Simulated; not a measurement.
Values are calculated unless marked as measured or tabulated.
Question: All-electron atom: the bohrium ion Bh+ in [Rn] 5f14 6d4 7s2. Level of theory: scalar-relativistic Kohn-Sham, PBE, spin-unpolarised, spherical densities, finite nucleus; Fermi nuclear charge, rms radius 5.97 fm (estimated from 0.836 A^(1/3) + 0.57 fm) (a radial shooting solver on a logarithmic mesh with Libxc functionals). Some entries of the table are withheld. Estimate them.

orbital  occ.  eigenvalue (eV)  <r^2> (bohr^2)
1s          2        -169873.7       0.0001649
2s          2        -33826.42        0.002412
2p          6        -26220.41        0.002397
3s          2        -8949.533         0.01559
3p          6        -6904.824         0.01808
3d         10        -5537.992         0.01533
4s          2              (1)         0.06995
4p          6              (2)         0.08629
4d         10        -1306.089         0.09306
4f         14              (3)         0.08546
5s          2        -617.4504          0.2757
5p          6        -400.1593          0.3641
5d         10        -215.2626          0.4774
6s          2        -107.0987           1.233
6p          6              (4)           1.973
5f         14         -45.8436          0.8116
7s          2         -14.9571           8.133
6d          4         -13.0014           4.889

Answer: 
(1) 4s eigenvalue (eV): -2490.044
(2) 4p eigenvalue (eV): -1826.907
(3) 4f eigenvalue (eV): -804.0602
(4) 6p eigenvalue (eV): -53.2055

Time and hardware: the run behind this took 0.15 s (wall time) on one thread (processor not recorded).
